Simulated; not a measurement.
**Which isomer of CH5O2Si− gives these data?**

These gas-phase data were calculated for one isomer of CH5O2Si− at r2SCAN-D4/def2-SVPD (harmonic, unscaled wavenumbers; equilibrium rotational constants with average atomic masses):

```
rotational constants            : 12.53, 4.079, 3.369 GHz
all wavenumbers above 1500 cm⁻¹ : 3018, 2982, 2910, 2051, 1970
```

Candidates:

(1) `C[Si@H]([O-])O`, a singlet
(2) `CO[SiH2][O-]`, a singlet

**Question.** Which structure fits?

**Answer.** Candidate (2). No mode falls between 3300 and 4000 cm⁻¹, where the O–H stretch of (1) would stand.

The same quantities for all candidates:

```tsv
	rotational constants (GHz)	wavenumbers above 1500 cm⁻¹	E above the lowest, r2SCAN-D4/def2-SVPD (kcal/mol)
(1)	6.779, 5.911, 3.624	3850, 3096, 3087, 2991, 1984	0.0
(2)	12.53, 4.079, 3.369	3018, 2982, 2910, 2051, 1970	22.2
```

Each candidate is one conformer. Programs: an electronic-structure code.

Cost: 4 timed runs behind this (inputs of 9 atoms) needed 56 s to 4.1 min of wall time each, on 2 threads of AMD EPYC (Zen 3). The hosts were shared, so the times are rough. The program was a development build.
